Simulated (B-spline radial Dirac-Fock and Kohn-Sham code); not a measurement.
The L2-M45M45 Auger spectrum of Db¹²⁺

System: the Db¹²⁺ ion, [Rn] 5f7 (tabulated as the ground configuration, which this calculation does not bear out).

These are calculated numbers from an atomic code on a B-spline grid; the model is relaxed Dirac-Fock hole states (ΔSCF) with Breit and QED corrections and a finite nucleus. The two-hole levels come from diagonalising the Coulomb interaction among the jj configurations; intensities are independent-particle Coulomb rates. Kinetic energies are from the vacuum level. Electron correlation is not included. Open outer shells are spectators and are not coupled to the holes.

| kinetic energy (eV) | J | leading jj holes (weight) | leading LS term (weight) | intensity (%) |
| --- | --- | --- | --- | --- |
| 19478.0 | 0 | M4M4 (1.00) | ³P0 (0.57) | 1.5 |
| 19513.6 | 2 | M4M4 (1.00) | ³F2 (0.65) | 18.3 |
| 19828.7 | 4 | M4M5 (1.00) | ¹G4 (0.82) | 67.3 |
| 19829.7 | 1 | M4M5 (1.00) | ³P1 (1.00) | 0.9 |
| 19836.5 | 2 | M4M5 (1.00) | ³P2 (0.51) | 1.3 |
| 19851.2 | 3 | M4M5 (1.00) | ³F3 (1.00) | 8.3 |
| 20132.3 | 0 | M5M5 (1.00) | ¹S0 (0.57) | 0.1 |
| 20163.1 | 2 | M5M5 (1.00) | ¹D2 (0.48) | 1.5 |
| 20175.7 | 4 | M5M5 (1.00) | ³F4 (0.82) | 0.8 |

The strongest line, by its leading LS label ¹G4, lies at 19828.7 eV. The mean weight of the leading component is 1.00 in jj and 0.71 in LS coupling, so jj labels describe these levels better.
